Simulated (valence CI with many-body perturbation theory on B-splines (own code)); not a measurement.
Values are calculated unless marked as measured or tabulated.
**Energy levels of Lv CIV**

Level of theory: relativistic CI+MBPT: three valence electrons over a frozen Dirac-Fock core [Ne], radial functions for each j: 11 s, 11 p, 10 d, 8 f, 5 g, 2 h, with the one-electron correlation potential Σ1, the two-electron term Σ2, the three-electron term Σ3, Breit, model QED; selected CI, second order for the rest, scaled by the run's own slope (own B-spline code, finite nucleus).

No measured spectrum was set against this ion. As an estimate, large intervals hold to a few tenths of a per cent, small ones and those within an open d or f shell to about a per cent. The start configuration was taken from a lighter ion of the sequence.

Levels 46 to 90 of 167, with energies above the lowest level, (3s^2 3p1/2) J=1/2. "Leading %" is the weight of the configuration and term that name the level; weights of strongly mixed levels are sums over their largest components and can fall short. In the jj column 3d3/2^4 stands for four electrons in 3d with j = 3/2.

```
No.  Configuration  Term    J  E (× 10³ cm⁻¹)  Leading %                 Leading jj      g
 46       3s 3p 3d   4D°  7/2           70802         52     3s 3p3/2 3d5/2 (100 %)  1.265
 47       3s 3p 3d   2D°  3/2           70894         45      3s 3p3/2 3d5/2 (99 %)  1.108
 48         3p 3d2   4G°  5/2           70931         49      3p1/2 3d3/2^2 (100 %)  0.725
 49       3s 3p 3d   2F°  7/2           71104         70     3s 3p3/2 3d5/2 (100 %)  1.167
 50       3s 3p 3d   2P°  1/2           71209         81      3s 3p3/2 3d5/2 (99 %)  0.752
 51       3s 3p 3d   2P°  3/2           71362         71     3s 3p3/2 3d5/2 (100 %)  1.274
 52       3s 3p 3d   2D°  5/2           71388         60      3s 3p3/2 3d5/2 (99 %)  1.100
 53         3p 3d2   2P°  1/2           71626         51      3p1/2 3d3/2^2 (100 %)  0.606
 54         3p 3d2   2D°  3/2           71667         43      3p1/2 3d3/2^2 (100 %)  0.784
 55         3p2 3d    4D  7/2           73290         49   3p1/2 3p3/2 3d5/2 (95 %)  1.275
 56         3p2 3d    2G  9/2           73340         57   3p1/2 3p3/2 3d5/2 (86 %)  1.143
 57         3p2 3d    2P  3/2           73451         51   3p1/2 3p3/2 3d5/2 (93 %)  1.294
 58         3p2 3d    2D  5/2           73481         48   3p1/2 3p3/2 3d5/2 (86 %)  1.088
 59         3p2 3d    2F  7/2           73617         40   3p1/2 3p3/2 3d5/2 (64 %)  1.138
 60         3p2 3d    4P  5/2           73681         46   3p1/2 3p3/2 3d5/2 (94 %)  1.259
 61         3p2 3d    2P  1/2           73814         41   3p1/2 3p3/2 3d5/2 (79 %)  1.231
 62         3p2 3d    2D  3/2           73890         53   3p1/2 3p3/2 3d5/2 (88 %)  0.929
 63         3s 3d2    4F  5/2           73921         58      3s 3d3/2 3d5/2 (98 %)  1.115
 64         3s 3d2    4F  7/2           73998         51      3s 3d3/2 3d5/2 (74 %)  1.099
 65         3s 3d2    4P  3/2           74029         81     3s 3d3/2 3d5/2 (100 %)  1.491
 66         3s 3d2    2G  9/2           74204         65      3s 3d3/2 3d5/2 (85 %)  1.130
 67         3s 3d2    2F  5/2           74316         44      3s 3d3/2 3d5/2 (82 %)  1.103
 68         3s 3d2    2G  7/2           74317         57      3s 3d3/2 3d5/2 (85 %)  0.973
 69         3s 3d2    2P  3/2           74444         42      3s 3d3/2 3d5/2 (81 %)  1.085
 70         3s 3d2    2P  1/2           74560         52      3s 3d3/2 3d5/2 (79 %)  1.266
 71         3p 3d2   4G°  7/2           76293         52  3p1/2 3d3/2 3d5/2 (100 %)  0.981
 72         3p 3d2   2D°  5/2           76337         24  3p1/2 3d3/2 3d5/2 (100 %)  1.027
 73         3p 3d2   4D°  3/2           76434         41  3p1/2 3d3/2 3d5/2 (100 %)  1.119
 74         3p 3d2   2H°  9/2           76480         57  3p1/2 3d3/2 3d5/2 (100 %)  0.973
 75         3p 3d2   4P°  1/2           76492         50  3p1/2 3d3/2 3d5/2 (100 %)  1.755
 76         3p 3d2   2D°  5/2           76929         29  3p1/2 3d3/2 3d5/2 (100 %)  1.113
 77         3p 3d2   2F°  7/2           76996         51  3p1/2 3d3/2 3d5/2 (100 %)  1.067
 78         3p 3d2   2P°  3/2           77094         35  3p1/2 3d3/2 3d5/2 (100 %)  1.304
 79         3s 3d2    4F  9/2           79052         77         3s 3d5/2^2 (100 %)  1.245
 80         3s 3d2    2D  5/2           79291         49         3s 3d5/2^2 (100 %)  1.314
 81         3s 3d2    2F  7/2           79417         63          3s 3d5/2^2 (99 %)  1.076
 82         3s 3d2    2D  3/2           79499         45          3s 3d5/2^2 (99 %)  1.030
 83         3s 3d2    2S  1/2           79752         62          3s 3d5/2^2 (99 %)  1.907
 84         3s2 4s    2S  1/2           81522         99             3s^2 4s (99 %)  1.972
 85         3p 3d2   4D°  7/2           81811         42      3p1/2 3d5/2^2 (100 %)  1.222
 86         3p 3d2   2G°  9/2           81896         39      3p1/2 3d5/2^2 (100 %)  1.100
 87         3p 3d2   2P°  3/2           81990         30      3p1/2 3d5/2^2 (100 %)  1.283
 88         3p 3d2   2F°  5/2           82037         39      3p1/2 3d5/2^2 (100 %)  1.057
 89         3p 3d2   2P°  1/2           82394         70      3p1/2 3d5/2^2 (100 %)  0.607
 90         3s2 4p   2P°  1/2           82678         98          3s^2 4p1/2 (98 %)  0.644
```

Timing: a run of the calculation behind this took 74 s (wall time) on one thread of Arm Neoverse V1. The host was shared with other jobs, which can slow a run.
